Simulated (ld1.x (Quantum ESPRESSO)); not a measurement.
**caesium: ultrasoft pseudisation with revPBE, scalar-relativistic reference atom.**

caesium (Cs), ultrasoft, made with ld1.x (Quantum ESPRESSO) 7.5 (revPBE, scalar-relativistic). Core [Kr] 4d10, reference 5s2 5p6 5d0 6s1 6p0. Waves: 5s (bound): rcut 2.60, rcutus 2.90 bohr; 6s (bound): rcut 2.60, rcutus 2.90 bohr; 5p (bound): rcut 2.85, rcutus 3.90 bohr; 6p (bound, empty): rcut 2.85, rcutus 3.90 bohr; 5d (bound, empty): rc 1.15 bohr; 5d channel at 0.45 Ry: rc 1.15 bohr. Local part: all-electron potential smoothed inside 3.25 bohr (lloc = -1). Core correction: a·sin(br)/r model core inside 0.75 bohr. Augmentation charge: PSQ, inside the norm-conserving radii.

(1) Does the generator finish with these settings?

Results:

(1) No. ld1.x (Quantum ESPRESSO) 7.5 stopped with "compute_q_3bess: problem with the q_i coefficients": no Bessel wave vectors were found for the pseudised augmentation function at its matching radius. Before that it printed "qmax not found".

The run behind this lasted 0.8 s of wall time on one thread (processor not recorded).
